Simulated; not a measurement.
All-electron atom: Es55+ in [Kr] 4d8.

Method: scalar-relativistic Kohn-Sham, r2SCAN, spin-polarised, spherical densities, finite nucleus; open shells are filled with parallel spins first (spin-orbit coupling, left out, can overturn this in heavy ions); meta-GGA in the generalised Kohn-Sham scheme; Fermi nuclear charge, rms radius 5.85 fm (estimated from 0.836 A^(1/3) + 0.57 fm); computed with a radial shooting solver on a logarithmic mesh with Libxc functionals.

Energy parts (hartree):
part                       energy
total                 -31561.8080
kinetic                38819.3999
electron-nucleus      -76219.2104
Hartree                 6256.8111
exchange-correlation    -418.8087

Orbitals (lengths in bohr, moments of r in powers of bohr; <r^-3> diverges for s and p1/2; r(90%) holds 90 % of the orbital's charge):
orbital  occ.  eigenvalue (hartree)  <r^-3>  r(90%)      <r^2>
1s up       1             -5219.828       -  0.0228  0.0002114
1s down     1             -5219.828       -  0.0228  0.0002114
2s up       1             -1092.095       -  0.0802   0.003123
2s down     1             -1091.924       -  0.0802   0.003123
2p up       3             -902.3434   65380  0.0799   0.002915
2p down     3             -902.1950   65400  0.0799   0.002915
3s up       1             -359.4709       -   0.193    0.01970
3s down     1             -359.4320       -   0.193    0.01969
3p up       3             -307.1529   16760   0.204    0.02164
3p down     3             -307.1031   16750   0.204    0.02163
3d up       5             -267.5983    1727   0.192    0.01803
3d down     5             -267.4775    1726   0.192    0.01803
4s up       1             -161.7471       -   0.378    0.08016
4s down     1             -161.3961       -   0.378    0.08021
4p up       3             -142.9994    5516   0.405    0.09101
4p down     3             -142.6587    5506   0.405    0.09111
4d up       5             -127.2204   560.9   0.412    0.09167
4d down     3             -126.8726   560.6   0.412    0.09178

The highest occupied level is 4d down at -3452.4 eV. Spin moment in Bohr magnetons: 2. The spin density at the nucleus is -51.0 e/bohr^3 (1s -7.4, 2s -176.2, 3s 92.3, 4s 40.4). The electron density at the nucleus is 1.254e+07 e/bohr^3 (large components only). The density falls to 0.001 e/bohr^3 at r = 0.81 bohr.

Time and hardware: the calculation behind this needed 0.22 s of wall time on one thread (processor not recorded).
